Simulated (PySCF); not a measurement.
PySCF input file for C₂F₃O, SMILES O=[C]C(F)(F)F, multiplicity 2, PBE/def2-TZVP. Coordinates come from a r2SCAN-D4/def2-SVP optimisation. The isomer is the one that the SMILES or the coordinates give; other isomers of the formula were not compared.

```python
import numpy as np
from pyscf import gto, scf, dft, lo
from pyscf.data import radii
from pyscf.prop.polarizability import uks as pol

mol = gto.M(
    atom='''
    O    -0.00279024    2.07413346   -0.00000000
    C     0.62419008    1.07907016    0.00000021
    C     0.01975368   -0.35286356    0.00000001
    F    -1.31309135   -0.33725830   -0.00000043
    F     0.44313750   -0.99527682    1.08638530
    F     0.44313822   -0.99527681   -1.08638501
    ''',
    basis='def2-TZVP',
    charge=0,
    spin=1,
    max_memory=1600,
    verbose=4,
)
mf = dft.UKS(mol, xc='pbe').density_fit(auxbasis='def2-universal-jkfit')
mf.grids.level = 3
mf.conv_tol = 1e-10
mf.max_cycle = 100
mf.kernel()
fine, coarse = mf.grids, dft.Grids(mol).set(level=1).build(with_non0tab=True)
for _ in range(3):  # follow internal instabilities
    mf.grids = coarse
    mo, _, stable, _ = mf.stability(return_status=True, nroots=4)
    mf.grids = fine
    if stable:
        break
    mf.kernel(mf.make_rdm1(mo, mf.mo_occ))
mf.analyze()

# [left out here: the lines that compute and print the populations, bond orders and multipoles]
```

It prints:

```
PySCF version 2.14.0

[INPUT] verbose = 4
[INPUT] num. atoms = 6
[INPUT] num. electrons = 47
[INPUT] charge = 0
[INPUT] spin (= nelec alpha-beta = 2S) = 1
[INPUT] symmetry False subgroup None
[INPUT] Mole.unit = angstrom
[INPUT] Symbol           X                Y                Z      unit          X                Y                Z       unit  Magmom
[INPUT]  1 O     -0.002790240000   2.074133460000   0.000000000000 AA   -0.005272789422   3.919544185197   0.000000000000 Bohr   0.0
[INPUT]  2 C      0.624190080000   1.079070160000   0.000000210000 AA    1.179548300870   2.039147071591   0.000000396842 Bohr   0.0
[INPUT]  3 C      0.019753680000  -0.352863560000   0.000000010000 AA    0.037329045152  -0.666815487739   0.000000018897 Bohr   0.0
[INPUT]  4 F     -1.313091350000  -0.337258300000  -0.000000430000 AA   -2.481383028035  -0.637325820236  -0.000000812582 Bohr   0.0
[INPUT]  5 F      0.443137500000  -0.995276820000   1.086385300000 AA    0.837408510524  -1.880800607928   2.052970682753 Bohr   0.0
[INPUT]  6 F      0.443138220000  -0.995276810000  -1.086385010000 AA    0.837409871127  -1.880800589031  -2.052970134733 Bohr   0.0

nuclear repulsion = 241.280296057645
number of shells = 66
number of NR pGTOs = 276
number of NR cGTOs = 186
basis = def2-TZVP
ecp = {}


******** <class 'pyscf.df.df_jk.DFUKS'> ********
method = DFUKS
initial guess = minao
damping factor = 0
level_shift factor = 0
DIIS = <class 'pyscf.scf.diis.CDIIS'>
diis_start_cycle = 1
diis_space = 8
diis_damp = 0
SCF conv_tol = 1e-10
SCF conv_tol_grad = None
SCF max_cycles = 100
direct_scf = False
number electrons alpha = 24  beta = 23
XC library pyscf.dft.libxc version 7.1.2
    S. Lehtola, C. Steigemann, M. J. T. Oliveira, and M. A. L. Marques,  SoftwareX 7, 1–5 (2018)
XC functionals = pbe
    J. P. Perdew, K. Burke, and M. Ernzerhof,  Phys. Rev. Lett. 77, 3865 (1996)
    J. P. Perdew, K. Burke, and M. Ernzerhof,  Phys. Rev. Lett. 78, 1396 (1997)
[...]
spin_pop of  4 F 4dyz      0.00000
spin_pop of  4 F 4dz^2     0.00000
spin_pop of  4 F 4dxz      0.00000
spin_pop of  4 F 4dx2-y2    0.00000
spin_pop of  4 F 4f-3      0.00000
spin_pop of  4 F 4f-2     -0.00000
spin_pop of  4 F 4f-1     -0.00000
spin_pop of  4 F 4f+0     -0.00000
spin_pop of  4 F 4f+1      0.00000
spin_pop of  4 F 4f+2      0.00000
spin_pop of  4 F 4f+3      0.00000
spin_pop of  5 F 1s       -0.00000
spin_pop of  5 F 2s        0.00008
spin_pop of  5 F 3s        0.00005
spin_pop of  5 F 4s       -0.00001
spin_pop of  5 F 5s        0.00000
spin_pop of  5 F 2px      -0.00062
spin_pop of  5 F 2py       0.00388
spin_pop of  5 F 2pz      -0.00161
spin_pop of  5 F 3px       0.00012
spin_pop of  5 F 3py       0.00063
spin_pop of  5 F 3pz       0.00005
spin_pop of  5 F 4px       0.00000
spin_pop of  5 F 4py       0.00000
spin_pop of  5 F 4pz      -0.00000
spin_pop of  5 F 3dxy      0.00001
spin_pop of  5 F 3dyz     -0.00001
spin_pop of  5 F 3dz^2    -0.00001
spin_pop of  5 F 3dxz     -0.00000
spin_pop of  5 F 3dx2-y2    0.00000
spin_pop of  5 F 4dxy      0.00000
spin_pop of  5 F 4dyz      0.00000
spin_pop of  5 F 4dz^2     0.00000
spin_pop of  5 F 4dxz      0.00000
spin_pop of  5 F 4dx2-y2    0.00000
spin_pop of  5 F 4f-3      0.00000
spin_pop of  5 F 4f-2     -0.00000
spin_pop of  5 F 4f-1     -0.00000
spin_pop of  5 F 4f+0     -0.00000
spin_pop of  5 F 4f+1      0.00000
spin_pop of  5 F 4f+2      0.00000
spin_pop of  5 F 4f+3      0.00000
 ** Mulliken Spin Density (per atom)  **
spin density of  0 O =      0.27371
spin density of  1 C =      0.58315
spin density of  2 C =      0.10681
spin density of  3 F =      0.03121
spin density of  4 F =      0.00256
spin density of  5 F =      0.00256
 ** Mulliken pop alpha/beta on meta-lowdin orthogonal AOs **
 ** Mulliken pop       alpha | beta **
pop of  0 O 1s        0.99996 | 0.99997
pop of  0 O 2s        0.83775 | 0.83430
pop of  0 O 3s        0.00494 | 0.00420
pop of  0 O 4s        0.00059 | 0.00033
pop of  0 O 5s        0.00003 | 0.00002
pop of  0 O 2px       0.89778 | 0.66494
pop of  0 O 2py       0.80575 | 0.75770
pop of  0 O 2pz       0.66816 | 0.68287
pop of  0 O 3px       0.00340 | 0.00157
pop of  0 O 3py       0.00222 | 0.00131
pop of  0 O 3pz       0.00133 | 0.00108
pop of  0 O 4px       0.00023 | 0.00002
pop of  0 O 4py       0.00009 | 0.00007
pop of  0 O 4pz       0.00002 | 0.00002
pop of  0 O 3dxy      0.00354 | 0.00335
pop of  0 O 3dyz      0.00129 | 0.00142
pop of  0 O 3dz^2     0.00138 | 0.00133
pop of  0 O 3dxz      0.00041 | 0.00042
pop of  0 O 3dx2-y2    0.00201 | 0.00230
pop of  0 O 4dxy      0.00028 | 0.00021
pop of  0 O 4dyz      0.00003 | 0.00004
pop of  0 O 4dz^2     0.00012 | 0.00010
pop of  0 O 4dxz      0.00001 | 0.00001
pop of  0 O 4dx2-y2    0.00010 | 0.00011
pop of  0 O 4f-3      0.00011 | 0.00012
pop of  0 O 4f-2      0.00005 | 0.00007
pop of  0 O 4f-1      0.00014 | 0.00012
pop of  0 O 4f+0      0.00004 | 0.00003
pop of  0 O 4f+1      0.00006 | 0.00004
pop of  0 O 4f+2      0.00001 | 0.00003
pop of  0 O 4f+3      0.00032 | 0.00035
pop of  1 C 1s        0.99993 | 0.99993
pop of  1 C 2s        0.67636 | 0.51258
pop of  1 C 3s        0.01620 | 0.00527
pop of  1 C 4s        0.00051 | 0.00040
pop of  1 C 5s        0.00011 | 0.00010
pop of  1 C 2px       0.71994 | 0.32687
pop of  1 C 2py       0.43513 | 0.43915
pop of  1 C 2pz       0.33464 | 0.31862
pop of  1 C 3px       0.00477 | 0.00275
pop of  1 C 3py       0.00853 | 0.00854
pop of  1 C 3pz       0.00251 | 0.00242
pop of  1 C 4px       0.00037 | 0.00032
pop of  1 C 4py       0.00074 | 0.00072
pop of  1 C 4pz       0.00010 | 0.00010
pop of  1 C 3dxy      0.00249 | 0.00208
pop of  1 C 3dyz      0.00082 | 0.00084
pop of  1 C 3dz^2     0.00133 | 0.00088
pop of  1 C 3dxz      0.00091 | 0.00152
pop of  1 C 3dx2-y2    0.00293 | 0.00225
pop of  1 C 4dxy      0.00028 | 0.00026
pop of  1 C 4dyz      0.00037 | 0.00036
pop of  1 C 4dz^2     0.00008 | 0.00007
pop of  1 C 4dxz      0.00004 | 0.00004
pop of  1 C 4dx2-y2    0.00031 | 0.00029
pop of  1 C 4f-3      0.00028 | 0.00042
pop of  1 C 4f-2      0.00004 | 0.00004
pop of  1 C 4f-1      0.00033 | 0.00029
pop of  1 C 4f+0      0.00016 | 0.00013
pop of  1 C 4f+1      0.00017 | 0.00011
pop of  1 C 4f+2      0.00009 | 0.00013
pop of  1 C 4f+3      0.00069 | 0.00055
pop of  2 C 1s        0.99994 | 0.99994
pop of  2 C 2s        0.44886 | 0.41863
pop of  2 C 3s        0.00771 | 0.00681
pop of  2 C 4s        0.00111 | 0.00030
pop of  2 C 5s        0.00015 | 0.00008
pop of  2 C 2px       0.36028 | 0.36218
pop of  2 C 2py       0.48486 | 0.41718
pop of  2 C 2pz       0.34905 | 0.34526
pop of  2 C 3px       0.00807 | 0.00760
pop of  2 C 3py       0.00839 | 0.00563
pop of  2 C 3pz       0.00784 | 0.00771
pop of  2 C 4px       0.00050 | 0.00037
pop of  2 C 4py       0.00136 | 0.00037
pop of  2 C 4pz       0.00030 | 0.00030
pop of  2 C 3dxy      0.00268 | 0.00292
pop of  2 C 3dyz      0.00174 | 0.00176
pop of  2 C 3dz^2     0.00279 | 0.00271
pop of  2 C 3dxz      0.00310 | 0.00309
pop of  2 C 3dx2-y2    0.00275 | 0.00197
pop of  2 C 4dxy      0.00023 | 0.00020
pop of  2 C 4dyz      0.00023 | 0.00024
pop of  2 C 4dz^2     0.00021 | 0.00021
pop of  2 C 4dxz      0.00013 | 0.00013
pop of  2 C 4dx2-y2    0.00027 | 0.00029
pop of  2 C 4f-3      0.00022 | 0.00020
pop of  2 C 4f-2      0.00008 | 0.00008
pop of  2 C 4f-1      0.00037 | 0.00036
pop of  2 C 4f+0      0.00029 | 0.00029
pop of  2 C 4f+1      0.00019 | 0.00019
pop of  2 C 4f+2      0.00021 | 0.00021
pop of  2 C 4f+3      0.00044 | 0.00033
pop of  3 F 1s        0.99998 | 0.99998
pop of  3 F 2s        0.91936 | 0.91812
pop of  3 F 3s        0.00278 | 0.00263
pop of  3 F 4s        0.00040 | 0.00040
pop of  3 F 5s        0.00002 | 0.00002
pop of  3 F 2px       0.76895 | 0.75721
pop of  3 F 2py       0.96967 | 0.95221
pop of  3 F 2pz       0.95914 | 0.95950
pop of  3 F 3px       0.00092 | 0.00089
pop of  3 F 3py       0.00238 | 0.00147
pop of  3 F 3pz       0.00157 | 0.00154
pop of  3 F 4px       0.00017 | 0.00015
pop of  3 F 4py       0.00009 | 0.00009
pop of  3 F 4pz       0.00007 | 0.00007
pop of  3 F 3dxy      0.00089 | 0.00088
pop of  3 F 3dyz      0.00003 | 0.00003
pop of  3 F 3dz^2     0.00068 | 0.00068
pop of  3 F 3dxz      0.00091 | 0.00091
pop of  3 F 3dx2-y2    0.00187 | 0.00188
pop of  3 F 4dxy      0.00010 | 0.00010
pop of  3 F 4dyz      0.00001 | 0.00001
pop of  3 F 4dz^2     0.00009 | 0.00009
pop of  3 F 4dxz      0.00011 | 0.00011
pop of  3 F 4dx2-y2    0.00024 | 0.00024
pop of  3 F 4f-3      0.00004 | 0.00004
pop of  3 F 4f-2      0.00000 | 0.00000
pop of  3 F 4f-1      0.00000 | 0.00000
pop of  3 F 4f+0      0.00002 | 0.00002
pop of  3 F 4f+1      0.00005 | 0.00005
pop of  3 F 4f+2      0.00003 | 0.00003
pop of  3 F 4f+3      0.00009 | 0.00008
pop of  4 F 1s        0.99998 | 0.99998
pop of  4 F 2s        0.91812 | 0.91804
pop of  4 F 3s        0.00265 | 0.00260
pop of  4 F 4s        0.00038 | 0.00039
pop of  4 F 5s        0.00002 | 0.00002
pop of  4 F 2px       0.94247 | 0.94309
pop of  4 F 2py       0.91153 | 0.90766
pop of  4 F 2pz       0.83034 | 0.83195
pop of  4 F 3px       0.00169 | 0.00157
pop of  4 F 3py       0.00193 | 0.00131
pop of  4 F 3pz       0.00124 | 0.00119
pop of  4 F 4px       0.00009 | 0.00008
pop of  4 F 4py       0.00009 | 0.00009
pop of  4 F 4pz       0.00013 | 0.00013
pop of  4 F 3dxy      0.00044 | 0.00043
pop of  4 F 3dyz      0.00141 | 0.00142
pop of  4 F 3dz^2     0.00124 | 0.00125
pop of  4 F 3dxz      0.00098 | 0.00098
pop of  4 F 3dx2-y2    0.00034 | 0.00034
pop of  4 F 4dxy      0.00006 | 0.00005
pop of  4 F 4dyz      0.00018 | 0.00017
pop of  4 F 4dz^2     0.00016 | 0.00015
pop of  4 F 4dxz      0.00012 | 0.00012
pop of  4 F 4dx2-y2    0.00004 | 0.00004
pop of  4 F 4f-3      0.00001 | 0.00001
pop of  4 F 4f-2      0.00004 | 0.00005
pop of  4 F 4f-1      0.00007 | 0.00007
pop of  4 F 4f+0      0.00004 | 0.00004
pop of  4 F 4f+1      0.00004 | 0.00004
pop of  4 F 4f+2      0.00003 | 0.00003
pop of  4 F 4f+3      0.00001 | 0.00001
pop of  5 F 1s        0.99998 | 0.99998
pop of  5 F 2s        0.91812 | 0.91804
pop of  5 F 3s        0.00265 | 0.00260
pop of  5 F 4s        0.00038 | 0.00039
pop of  5 F 5s        0.00002 | 0.00002
pop of  5 F 2px       0.94247 | 0.94309
pop of  5 F 2py       0.91153 | 0.90766
pop of  5 F 2pz       0.83034 | 0.83195
pop of  5 F 3px       0.00169 | 0.00157
pop of  5 F 3py       0.00193 | 0.00131
pop of  5 F 3pz       0.00124 | 0.00119
pop of  5 F 4px       0.00009 | 0.00008
pop of  5 F 4py       0.00009 | 0.00009
pop of  5 F 4pz       0.00013 | 0.00013
pop of  5 F 3dxy      0.00044 | 0.00043
pop of  5 F 3dyz      0.00141 | 0.00142
pop of  5 F 3dz^2     0.00124 | 0.00125
pop of  5 F 3dxz      0.00098 | 0.00098
pop of  5 F 3dx2-y2    0.00034 | 0.00034
pop of  5 F 4dxy      0.00006 | 0.00005
pop of  5 F 4dyz      0.00018 | 0.00017
pop of  5 F 4dz^2     0.00016 | 0.00015
pop of  5 F 4dxz      0.00012 | 0.00012
pop of  5 F 4dx2-y2    0.00004 | 0.00004
pop of  5 F 4f-3      0.00001 | 0.00001
pop of  5 F 4f-2      0.00004 | 0.00005
pop of  5 F 4f-1      0.00007 | 0.00007
pop of  5 F 4f+0      0.00004 | 0.00004
pop of  5 F 4f+1      0.00004 | 0.00004
pop of  5 F 4f+2      0.00003 | 0.00003
pop of  5 F 4f+3      0.00001 | 0.00001
In total            24.00000 | 23.00000
 [note: PySCF takes these on meta-Lowdin orbitals]
 ** Mulliken atomic charges   ( Nelec_alpha | Nelec_beta ) **
charge of  0O =     -0.19059  (     4.23215      3.95844 )
charge of  1C =      0.16083  (     3.21116      2.62801 )
charge of  2C =      0.71812  (     2.69434      2.58754 )
charge of  3F =     -0.23008  (     4.63065      4.59944 )
charge of  4F =     -0.22914  (     4.61585      4.61329 )
charge of  5F =     -0.22914  (     4.61585      4.61329 )
Dipole moment(X, Y, Z, Debye):  0.15890, -0.36020,  0.00000
Mulliken charges [-0.0703 -0.0215  0.4155 -0.1069 -0.1084 -0.1084] spin [0.258  0.573  0.1385 0.027  0.0017 0.0017]
lowdin charges [ 0.262  -0.223  -0.7778  0.2434  0.2477  0.2477] spin [0.2518 0.5773 0.1375 0.0302 0.0016 0.0016]
meta_lowdin charges [-0.1906  0.1608  0.7181 -0.2301 -0.2291 -0.2291] spin [0.2737 0.5831 0.1068 0.0312 0.0026 0.0026]
bond order O1-C2: Mayer 2.278, Wiberg (Lowdin) 3.041
bond order O1-C3: Mayer 0.043, Wiberg (Lowdin) 0.204
bond order C2-C3: Mayer 0.875, Wiberg (Lowdin) 1.183
bond order C2-F4: Mayer 0.011, Wiberg (Lowdin) 0.115
bond order C3-F4: Mayer 1.200, Wiberg (Lowdin) 1.815
bond order C2-F5: Mayer 0.028, Wiberg (Lowdin) 0.130
bond order C3-F5: Mayer 1.181, Wiberg (Lowdin) 1.814
bond order C2-F6: Mayer 0.028, Wiberg (Lowdin) 0.130
bond order C3-F6: Mayer 1.181, Wiberg (Lowdin) 1.814
dipole / D [ 0.1589 -0.3602  0.    ] traceless quadrupole (Buckingham) / D A [[ 0.1509  0.4231 -0.    ]
 [ 0.4231 -2.2741  0.    ]
 [-0.      0.      2.1232]]
ESP charges [-0.1033 -0.0465  0.7334 -0.1809 -0.2014 -0.2014]
Isotropic polarizability 29.0448311052
Polarizability anisotropy 8.42485981421
```

Self-consistency was reached.

Cost: around 6 core-minutes (rough).
